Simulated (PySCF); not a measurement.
Electrostatic solvation of a mixed set.

Computed with PySCF at CAM-B3LYP/def2-SVPD, non-relativistic, each on one gas-phase PBE0-D3(BJ)/def2-SVP geometry that isn't relaxed in the solvent. The solvent is an IEF-PCM continuum (cavity from Bondi-type radii × 1.2). Only the electrostatic response of the medium enters. Spin–orbit coupling is left out although an atom past zinc is present.

Question: Order them by E(solvent) − E(gas) in acetone (ε = 20.49), most negative first (kcal/mol).
A. `[CH3:1][CH2:2][C@@H:3]1[CH2:4][C@H:5]1[GaH2-:6][NH3+:7]` with C1–C2–C3–C4 152°, C4–C5–Ga6–N7 132°
B. `[N:1]#[C:2][C@@H:3]1[CH2:4][CH:5]=[CH:6][S:7]1(=[O:8])=[O:9]` with C2–C3–C4–C5 -92°, C3–C4–C5–C6 -18°, C5–C6–S7–O8 -92°, C2–C3–S7–C6 96°
C. `[CH2:1]=[CH:2][CH2:3][C@@H:4]([CH3:5])[GaH2-:6][NH3+:7]` with C1–C2–C3–C4 -112°, C2–C3–C4–C5 -72°, C3–C4–Ga6–N7 159°
D. `[CH3:1][CH2:2]/[CH:3]=[C:4](\[CH3:5])[GaH2-:6][NH3+:7]` with C1–C2–C3–C4 -174°, C3–C4–Ga6–N7 100°
E. `[CH3:1][N+:2]([CH3:3])([GaH3-:4])[CH:5]1[CH2:6][CH2:7]1` with C1–N2–C5–C6 83°

Answer: B (-15.1), C (-10.9), D (-10.3), A (-9.8), E (-5.5).

```json
{"SMILES": "N#C[C@@H]1CC=CS1(=O)=O", "charge": "0", "ΔE (kcal/mol)": "-15.1", "polarisation term (kcal/mol)": "-18.5", "HOMO shift (eV)": "+0.36", "dipole gas (D)": "6.06", "dipole solvent (D)": "8.05", "atoms": "14", "lowest singlet, gas (eV)": "6.24", "lowest singlet, solvent (eV)": "6.51"}
{"SMILES": "C=CC[C@@H](C)[GaH2-][NH3+]", "charge": "0", "ΔE (kcal/mol)": "-10.9", "polarisation term (kcal/mol)": "-13.1", "HOMO shift (eV)": "-0.09", "dipole gas (D)": "4.96", "dipole solvent (D)": "6.46", "atoms": "21", "lowest singlet, gas (eV)": "5.49", "lowest singlet, solvent (eV)": "6.10"}
{"SMILES": "CC/C=[C](\\C)[GaH2-][NH3+]", "charge": "0", "ΔE (kcal/mol)": "-10.3", "polarisation term (kcal/mol)": "-12.2", "HOMO shift (eV)": "-0.10", "dipole gas (D)": "4.71", "dipole solvent (D)": "6.11", "atoms": "21", "lowest singlet, gas (eV)": "5.65", "lowest singlet, solvent (eV)": "5.83"}
{"SMILES": "CC[C@@H]1C[C@H]1[GaH2-][NH3+]", "charge": "0", "ΔE (kcal/mol)": "-9.8", "polarisation term (kcal/mol)": "-11.9", "HOMO shift (eV)": "-0.07", "dipole gas (D)": "4.57", "dipole solvent (D)": "6.11", "atoms": "21", "lowest singlet, gas (eV)": "5.92", "lowest singlet, solvent (eV)": "6.41"}
{"SMILES": "C[N+](C)([GaH3-])C1CC1", "charge": "0", "ΔE (kcal/mol)": "-5.5", "polarisation term (kcal/mol)": "-6.7", "HOMO shift (eV)": "-0.36", "dipole gas (D)": "4.50", "dipole solvent (D)": "5.96", "atoms": "21", "lowest singlet, gas (eV)": "6.97", "lowest singlet, solvent (eV)": "7.08"}
```

The polarisation term is half the interaction of the solute with the induced surface charges. Singlets are vertical TDDFT energies (frozen core, non-equilibrium response), the lowest in each medium.

Run times: 10 timed runs behind this (TDDFT CAM-B3LYP/def2-SVPD; inputs of 14 to 21 atoms) took 2.1 to 26 min of wall time each (median 3.3 min), on one thread of various AMD EPYC, Arm Neoverse and Intel Xeon processors (where recorded). Some hosts were shared, so the times are rough.
